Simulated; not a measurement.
Consider the ligand exchange at the Sn–C bond: `C[CH](C)[Sn][Cl]` + CH₃SH → `C[S][Sn][Cl]` + `CCC`.

Gas-phase electronic energies from the program, PBE0-D4/def2-TZVP geometries. CCSD(T)/CBS is the MP2 limit (def2-TZVPP, def2-QZVPP) plus CCSD(T) − MP2 in def2-TZVPP, frozen cores. This one scheme is used for every species. DFT in def2-TZVPP. Elements past krypton have def2 core potentials. For Sn outer-core shells are correlated without core-valence functions, which leaves a few kJ/mol of doubt a bond. One conformer a species, not always the lowest.

| level | ΔE (kcal/mol) | difference from CCSD(T)/CBS |
| --- | --- | --- |
| B97M-V | -36.5 | -3.4 |
| BHLYP-D4 | -35.0 | -1.9 |
| r2SCAN | -36.5 | -3.4 |
| CCSD/def2-SVP | -32.5 | 0.6 |
| CCSD/def2-TZVPP | -31.4 | 1.7 |
| CCSD(T)/def2-TZVPP | -31.7 | 1.4 |
| HF/def2-QZVPP | -35.0 | -1.9 |
| SCS-MP2/def2-QZVPP | -32.8 | 0.3 |
| MP2/CBS(def2) | -33.6 | -0.5 |
| CCSD/CBS(def2) | -32.8 | 0.3 |
| CCSD(T)/CBS | -33.1 | 0 |

Largest T1 diagnostic among the species: 0.015.

The D4 term adds +1.4 kcal/mol with B3LYP and +0.8 kcal/mol with PBE0; it sums over pairs of atoms, weighted by their polarisabilities, and B3LYP, whose exchange is more repulsive, gets the larger term. Leaving LDA and LC-ωPBE aside and taking each functional with its dispersion term where it has one, the values, not all of them listed here, spread over 3.5 kcal/mol, from B97M-V to ωB97X-V. LDA lies +0.9 kcal/mol from PBE without D4. In def2-TZVPP, CCSD(T) changes the Hartree–Fock value by +3.4 kcal/mol (the triples alone add −0.3 kcal/mol) and MP2 changes it by +2.8 kcal/mol.

B3LYP here is the variant with VWN-RPA as its local correlation; programs differ in this.

CCSD(T)/CBS has its own doubt, a few kJ/mol and more with outer-core shells, so smaller differences from it don't rank the levels.

Wall-clock times of runs on species here (6 to 12 atoms): LC-wPBE/def2-TZVPP single point (3 runs), 0.4 to 6.5 s each; CCSD(T)/def2-SVP single point (4 runs), 0.2 to 10 s each; PBE0-D4/def2-TZVP relaxation (4 runs), 2.7 to 57 s each; PBE0-D4/def2-TZVP vibrational analysis (3 runs), 7.5 s to 2.6 min each. They ran on 2 to 8 threads of Arm Neoverse V1 or Intel Xeon 6975P-C (where recorded). Some hosts were shared, so the times are rough. The program was a development build.
